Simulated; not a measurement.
Reactions of BGeH9Si2 (`[SiH3][SiH2][BH][GeH3]`).

Calculated with an electronic-structure code (gas phase, PBE0-D4/def2-TZVP geometries, no zero-point term in ΔE). CBS: MP2 limit from def2 TZ/QZ plus the TZ coupled-cluster correction, frozen cores. This one scheme is used for every species. For Br, Ge outer-core shells are correlated without core-valence functions, which leaves a few kJ/mol of doubt a bond. Scalar relativity is left out up to krypton. Each species was taken in one conformer, which may not be the lowest. Close contacts that the SMILES don't draw, and that count in the energies: H···Al 2.01 Å in `[AlH2][SiH2][SiH2][SiH3]`.

```
                                                                                  reaction  HF/CBS(def2) (kJ/mol)
                   `[SiH3][SiH2][BH][GeH3]` + `C=NC` → `C/N=[CH]\[GeH3]` + `B[SiH2][SiH3]`                     22
                       `[SiH3][SiH2][BH][GeH3]` + silanol → `O[SiH2][BH][GeH3]` + disilane                      3
                          `[SiH3][SiH2][BH][GeH3]` + NH₃ → `[NH2][GeH3]` + `B[SiH2][SiH3]`                    -19
        `[SiH3][SiH2][BH][GeH3]` + `[SiH3]CCBr` → `[GeH3][CH2]CBr` + `[SiH3]B[SiH2][SiH3]`                     19
                     `[SiH3][SiH2][BH][GeH3]` + ethanol → `CC[SiH2][SiH3]` + `O[BH][GeH3]`                   -218
             `[SiH3][SiH2][BH][GeH3]` + `[OH][GeH3]` → `[GeH3][O][GeH3]` + `B[SiH2][SiH3]`                    -60
   `[SiH3][SiH2][BH][GeH3]` + `O[SiH2][AlH2]` → `O[BH][GeH3]` + `[AlH2][SiH2][SiH2][SiH3]`                    -66
`[SiH3][SiH2][BH][GeH3]` + `CO[SiH2]S[SiH3]` → `CO[SiH2][S][GeH3]` + `[SiH3]B[SiH2][SiH3]`                     18
              `[SiH3][SiH2][BH][GeH3]` + `O[SiH2]O` → `O[SiH2][O][GeH3]` + `B[SiH2][SiH3]`                    -67
                     `[SiH3][SiH2][BH][GeH3]` + `NC=O` → `O=C[NH][GeH3]` + `B[SiH2][SiH3]`                    -33
```

Problem. Give the CCSD(T)/CBS values in the same order. (Best estimate.)

Solution. The program gave: 29, 13, 11, 19, -216, -26, -98, 28, -30, -12 kJ/mol.

Largest T1 diagnostic: 0.016, for `NC=O`.

Wall times of runs on species here (4 to 14 atoms): PBE0-D4/def2-TZVP relaxation (25 runs), 1.9 to 78 s each on 2 to 4 threads, plus one NVIDIA H100 GPU for 2 of the runs; PBE0-D4/def2-TZVP vibrational analysis (20 runs), 7 s to 4 min each on 2 to 4 threads. They ran on various AMD EPYC, Arm Neoverse and Intel Xeon processors (where recorded). Some hosts and some GPUs were shared, so the times are rough. The program was a development build.
